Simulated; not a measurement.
Ionisation ladder of vanadium, from V to V21+. Each ion is in the ground configuration listed by NIST, and IE = E(next ion) - E(this ion). Method: scalar-relativistic Kohn-Sham, r2SCAN, spin-polarised, spherical densities, finite nucleus; open shells are filled with parallel spins first; meta-GGA in the generalised Kohn-Sham scheme; Fermi nuclear charge, rms radius 3.6002 fm; computed with a radial shooting solver on a logarithmic mesh with Libxc functionals.

| species | configuration | E (hartree) | IE, Delta-SCF (eV) | -e(HOMO) (eV) | HOMO | <r> HOMO (bohr) | IE, NIST (eV) | kind | error (eV) |
|---|---|---|---|---|---|---|---|---|---|
| V | [Ar] 3d3 4s2 | -949.26415 | 5.553 | 4.362 | 4s down | 3.59 | 6.746 | exp. | -1.193 |
| V+ | [Ar] 3d4 | -949.06007 | 15.798 | 9.834 | 3d up | 1.50 | 14.63 | exp. | +1.164 |
| V2+ | [Ar] 3d3 | -948.47952 | 29.819 | 22.326 | 3d up | 1.30 | 29.311 | exp. | +0.508 |
| V3+ | [Ar] 3d2 | -947.38369 | 46.374 | 37.729 | 3d up | 1.17 | 46.709 | exp. | -0.335 |
| V4+ | [Ar] 3d1 | -945.67949 | 64.906 | 55.347 | 3d up | 1.07 | 65.282 | exp. | -0.376 |
| V5+ | [Ar] | -943.29425 | 129.13 | 118.45 | 3p | 0.943 | 128.13 | exp. | +1.0 |
| V6+ | [Ne] 3s2 3p5 | -938.54876 | 150.81 | 139.92 | 3p down | 0.920 | 150.7 | semi-emp. | +0.1 |
| V7+ | [Ne] 3s2 3p4 | -933.00673 | 172.62 | 161.77 | 3p down | 0.898 | 173.6 | semi-emp. | -0.9 |
| V8+ | [Ne] 3s2 3p3 | -926.66306 | 205.47 | 193.30 | 3p up | 0.868 | 206.0 | semi-emp. | -0.5 |
| V9+ | [Ne] 3s2 3p2 | -919.11206 | 230.05 | 217.74 | 3p up | 0.849 | 230.5 | semi-emp. | -0.5 |
| V10+ | [Ne] 3s2 3p1 | -910.65795 | 254.64 | 242.42 | 3p up | 0.831 | 254.8 | semi-emp. | -0.2 |
| V11+ | [Ne] 3s2 | -901.29993 | 306.53 | 296.41 | 3s | 0.813 | 308.5 | semi-emp. | -2.0 |
| V12+ | [Ne] 3s1 | -890.03518 | 336.05 | 325.80 | 3s up | 0.798 | 336.27 | semi-emp. | -0.2 |
| V13+ | [Ne] | -877.68571 | 902.14 | 863.54 | 2p | 0.268 | 896.0 | exp. | +6.1 |
| V14+ | [He] 2s2 2p5 | -844.53262 | 979.93 | 941.11 | 2p down | 0.263 | 977 | semi-emp. | +2.7 |
| V15+ | [He] 2s2 2p4 | -808.52089 | 1056.8 | 1018.8 | 2p down | 0.258 | 1063 | semi-emp. | -6.1 |
| V16+ | [He] 2s2 2p3 | -769.68435 | 1176.2 | 1133.3 | 2p up | 0.250 | 1165 | semi-emp. | +11.0 |
| V17+ | [He] 2s2 2p2 | -726.45813 | 1262.6 | 1219.5 | 2p up | 0.246 | 1259 | semi-emp. | +3.7 |
| V18+ | [He] 2s2 2p1 | -680.05755 | 1347.8 | 1305.7 | 2p up | 0.242 | 1354.2 | semi-emp. | -6.4 |
| V19+ | [He] 2s2 | -630.52737 | 1481.0 | 1451.8 | 2s | 0.277 | 1486.7 | semi-emp. | -5.7 |
| V20+ | [He] 2s1 | -576.10061 | 1569.2 | 1539.8 | 2s up | 0.273 | 1569.7 | theory | -0.4 |
| V21+ | [He] | -518.43199 | 6858.2 | 6730.5 | 1s | 0.0657 | 6851.3 | theory | +6.9 |

Reference values: NIST Atomic Spectra Database (exp. = measured, semi-emp. = semi-empirical, theory = theoretical value adopted there). Errors are taken from the NIST values before rounding. The ionisation energy per charge of the ion left behind rises most, in proportion, at V21+ ([He]), from 74.726 to 311.74 eV. Against the entries that are not theoretical the mean signed error is -0.5 % and the largest -17.7 %. Open shells are spherical and high-spin; term and fine-structure splittings are not resolved.

Cost: 23 timed runs behind this took 0.03 to 3.5 s of wall time each (median 0.1 s), on one thread (processor not recorded).
